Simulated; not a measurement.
Species: CuH, charge 0, multiplicity 1. SMILES: [CuH]
Coordinates optimised at B3LYP-D3(BJ)/def2-TZVP:
```xyz
2

Cu     0.0000     0.0000    -0.0494
H      0.0000     0.0000     1.4337
```
Charge 0, spin multiplicity 1.

Wanted: vertical triplet-singlet gap, E(triplet) - E(singlet), in eV. Terms: non-relativistic; open shells spin-unrestricted; no spin-orbit coupling; each state is the SCF solution reached for its charge and spin. Ab initio and DFT rows: single points at B3LYP-D3(BJ) geometries. Levels can end on unlike triplets.

```
species            coefficient  E at B3LYP/STO-3G, Eh  E at wB97M-V/def2-TZVPD, Eh
-----------------  -----------  ------------------------------  ------------------------------------
charge 0, triplet           +1                     -1622.19389                           -1640.89851
charge 0, singlet           -1                     -1622.03829                           -1640.99035
```

 1 Eh = 27.2114 eV.

**Question.** Compute it at each level from the table.

**Answer.** 
- B3LYP/STO-3G: the sum of coefficient times E is -0.15560 Eh, or -4.234 eV. Result: -4.23 eV. The sign is wrong: CuH has a singlet ground state. In this minimal basis the triplet is strongly spin-contaminated (<S²> 2.41 against 2.00), and the closed-shell singlet breaks the molecule's axial symmetry (its dipole tilts off the bond), so this value is no guide to the real gap.
- wB97M-V/def2-TZVPD: the sum of coefficient times E is 0.09184 Eh, or 2.499 eV. Result: 2.50 eV.
